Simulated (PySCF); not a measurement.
Point groups of optimised structures. Method used: PySCF, PBE0-D3(BJ)/def2-SVP geometry optimisation, gas phase. The symmetry is that of the one conformer found, every atom within 0.08 Å of its image; none is proved a minimum here. The geometries of the anions come from a basis without diffuse functions.

(1) `c12[c]cccc2C1` [radical]: symmetry, top, dipole?

(2) `C#C[C@@H](F)C#N`: symmetry, top, dipole?

(3) `[CH3:1][N:2]([CH3:3])[c:4]1[cH:5][cH:6][cH:7][cH-:8]1` (charge -1) with H–C1–N2–C3 -58° (nearest H), H–C3–N2–C1 58° (nearest H): symmetry, top, dipole?

(4) What symmetry has `[BH2:1][N:2]([BH2:3])[BH2:4]`?

(5) What symmetry has `[H]/[N:1]=[CH:2]\[C:3](=[O:4])[OH:5]` with N1–C2–C3–O4 0°, C2–C3–O5–H 180°?

(6) Point group, rotor type and polarity of `[NH2:1][CH2:2][SiH2:3][NH2:4]` with H–N1–C2–Si3 68° and -46°, N1–C2–Si3–N4 52°, C2–Si3–N4–H -151° and 71°?

(7) Point group, rotor type and polarity of `[N:1]#[C:2][C:3]#[C:4][CH2:5][F:6]`?

(8) What symmetry has `C#CC#CC#CC#CC#N`?

(9) What symmetry has `[O:1]=[CH:2][NH:3][CH:4]=[O:5]` with O1–C2–N3–C4 -1°, C2–N3–C4–O5 1° (formimide)?

Answers

(1) Cs; asymmetric top; symmetry number 1; 2 operations, which sort the 12 atoms into 11 sets; dipole 1.21 D, in the ab plane, which is the mirror.

(2) C1; asymmetric top; symmetry number 1; this conformer is chiral (no improper operation); dipole 3.38 D; A, B, C = 5797, 2864, 2014 MHz.

(3) Cs; near-prolate asymmetric top; symmetry number 1; 2 operations, which sort the 18 atoms into 14 sets; dipole about the centre of mass 4.22 D, in the ab plane, which is the mirror; heavy atoms equivalent by symmetry: C1/C3.

(4) D3h; oblate symmetric top; symmetry number 6; 12 operations, which sort the 10 atoms into 3 sets; dipole forbidden by symmetry (computed 0.00 D); heavy atoms equivalent by symmetry: B1/B3/B4.

(5) Cs; asymmetric top; symmetry number 1; 2 operations, which sort the 8 atoms into 8 sets; dipole 2.38 D, in the ab plane, which is the mirror.

(6) C1; asymmetric top; symmetry number 1; this conformer is chiral (no improper operation); dipole 1.81 D.

(7) Cs; near-prolate asymmetric top; symmetry number 1; 2 operations, which sort the 8 atoms into 7 sets; dipole 3.89 D, in the ab plane, which is the mirror; heavy atoms equivalent by symmetry: none.

(8) C∞v; linear; symmetry number 1; dipole 5.82 D, along the axis.

(9) C2v; asymmetric top; symmetry number 2; 4 operations, which sort the 8 atoms into 5 sets; dipole 5.46 D, along b, the twofold axis; A, B, C = 11426, 4434, 3194 MHz.

Cost: 9 timed runs behind this (PBE0-D3(BJ)/def2-SVP geometry optimisation; inputs of 8 to 18 atoms) took 15 to 61 s of wall time each (median 19 s), on one thread of Arm Neoverse V1 or Arm Neoverse V2 (where recorded). Some hosts were shared, so the times are rough.
